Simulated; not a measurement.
Relaxation path of Cl3Cu3 (start arrangement: planar triangle, atoms in the order Cu-Cl-Cu-Cl-Cu-Cl). Calculation: PBE0-D3(BJ)/def2-TZVP, restricted.

```xyz
6

Cu    -2.3235    -1.3438     0.0000
Cl     0.0000    -1.3438     0.0000
Cu     2.3235    -1.3438     0.0000
Cl     1.1618     0.6777     0.0000
Cu     0.0000     2.6759     0.0000
Cl    -1.1618     0.6777     0.0000
```
Charge 0, spin multiplicity 1.

Energy above the end point at the optimiser's evaluations (trial steps that it rejected included):

```
evaluation | kcal/mol
        1 | ############################## 222.34
        2 | #################### 148.37
        3 | ############## 106.36
        4 | ########## 75.65
        5 | ####### 52.02
        6 | #### 30.48
        7 | ## 16.00
        8 | # 5.95
        9 |  0.13
       10 |  0.03
       11 |  0.00
       12 |  0.00
```

Distances along the way (Å):

| evaluation | Cl2–Cl4 | Cl2–Cl6 | Cl4–Cl6 | Cu1–Cu3 |
|---|---|---|---|---|
| 1 | 2.33 | 2.33 | 2.32 | 4.65 |
| 3 | 3.01 | 3.01 | 3.00 | 4.51 |
| 5 | 3.69 | 3.69 | 3.68 | 4.01 |
| 7 | 4.21 | 4.21 | 4.21 | 3.34 |
| 9 | 4.32 | 4.32 | 4.32 | 2.66 |
| 12 | 4.32 | 4.32 | 4.32 | 2.62 |

Outcome: the atoms rearrange to a network that is planar, 9 bonds (3 Cl with 2 neighbours, 3 Cu with 4 neighbours); minimum (D3h).
